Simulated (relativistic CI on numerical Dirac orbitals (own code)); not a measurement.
# One change at a time: Am IV

Base calculation: Dirac-Coulomb-Breit CI, separate exchange-only KLI orbitals for each configuration, a model potential for QED, valence Slater integrals scaled by 0.85, P86 correlation energy added to each configuration.

Configuration list (outside the closed core [Rn]): 5f⁶, 5f⁵6d, 5f⁵7s, 5f⁵8s, 5f⁵7d, 5f⁵9s, 5f⁴7s², 5f³6d7s², 5f³7s²8s, 5f³7s²7d, 5f³7s²9s. Double excitations out of closed p, d and f shells are left out; levels of such configurations are missing from the list, as are those of other unlisted configurations, and high levels can miss mixing partners.

Variants: (1) no correlation estimate; (2) self-excluded LDA correlation estimate; (3) only the first 3 configurations; (4) non-relativistic limit. Shifts of the energy above 5f⁶ ⁷F0, in cm⁻¹, for the lowest level and the first level of each name with at least 55 % of one term (blank where a level changes its place among those of its configuration and J or its character, or is not in the variant):

```csv
Level,Base,Δ(1),Δ(2),Δ(3),Δ(4)
5f⁶ ⁷F0,0.0,0.0,0.0,0.0,0.0
5f⁶ ⁷F1,2402.7,+0.1,0.0,-0.9,-2402.7
5f⁶ ⁷F2,4871.6,+0.1,0.0,-1.5,-4871.6
5f⁶ ⁷F3,7103.8,+0.1,0.0,-1.7,-7103.8
5f⁶ ⁷F4,9078.7,+0.1,0.0,-1.8,-9078.7
5f⁶ ⁷F5,10760.0,+0.1,0.0,-1.7,-10760.0
5f⁶ ⁷F6,11953.0,+0.1,0.0,-1.3,-11953.0
5f⁶ ⁵D2,21605.9,0.0,0.0,+0.4,-5004.0
5f⁶ ⁵L7,23381.8,+0.1,0.0,-1.4,-4747.1
5f⁶ ⁵D3,25644.4,0.0,0.0,+0.3,
5f⁶ ⁵L8,25881.2,+0.1,0.0,-1.7,-7246.6
5f⁶ ⁵L10,27212.2,+0.1,0.0,-1.2,-8577.5
5f⁶ ⁵L9,27464.5,+0.1,0.0,-1.8,-8829.8
5f⁶ ⁵F1,31330.0,-0.1,0.0,+0.8,-5744.4
```

Correlation outside the listed configurations is missing or only estimated: errors of thousands of cm⁻¹ between configurations and terms are usual at this charge. Rates and lifetimes follow the computed energies and can be off by large factors. The fine structure of a lone outer electron comes out too small, for d and f at times inverted, and misplaced configurations move strength between like terms.

Ionisation energy from the two ground configurations alone: base 36.18 eV; no correlation estimate 34.7 eV; self-excluded LDA correlation estimate 36.42 eV. The NIST ASD value (semi-empirical) is 36.8 eV.

LS names give the leading component of a level, which can be under half, so a name can repeat, a term be missing and a line seem to break the LS rules.

Run times: 5 timed runs behind this took 2.9 to 9 s of wall time each (median 9 s), on one thread of Arm Neoverse V1. The hosts were shared with other jobs.
